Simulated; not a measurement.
V V, configuration [Ar] 3d1.

All-electron calculation, non-relativistic Kohn-Sham, TPSS, spin-unpolarised, spherical densities, point nucleus; meta-GGA in the generalised Kohn-Sham scheme. Program: a radial shooting solver on a logarithmic mesh with Libxc functionals.

Energy parts (hartree):
| part | energy |
|---|---|
| total | -940.29563 |
| kinetic | 939.56120 |
| electron-nucleus | -2190.09707 |
| Hartree | 353.83141 |
| exchange-correlation | -43.59117 |

Orbitals (lengths in bohr, moments of r in powers of bohr; r(max) is where P^2 peaks):
orbital,occ.,eigenvalue (hartree),r(max),<r^4>
1s,2,-198.2249,0.04410,0.00009283
2s,2,-24.06771,0.2577,0.02271
2p,6,-20.58146,0.2089,0.01775
3s,2,-4.52088,0.8141,1.530
3p,6,-3.54978,0.8289,1.997
3d,1,-2.02856,0.8113,4.000

The highest occupied level is 3d at -55.200 eV. Virial ratio -V/T = 2.00078. The electron density at the nucleus is 8185 e/bohr^3. The density falls to 0.001 e/bohr^3 at r = 2.54 bohr. Summed over all electrons, <r^2> = 10.77 bohr^2, which gives a Langevin (diamagnetic) susceptibility term of -8.53 x 10^-6 cm^3/mol.

Timing: the calculation behind this took 0.06 s (wall time) on one thread (processor not recorded).
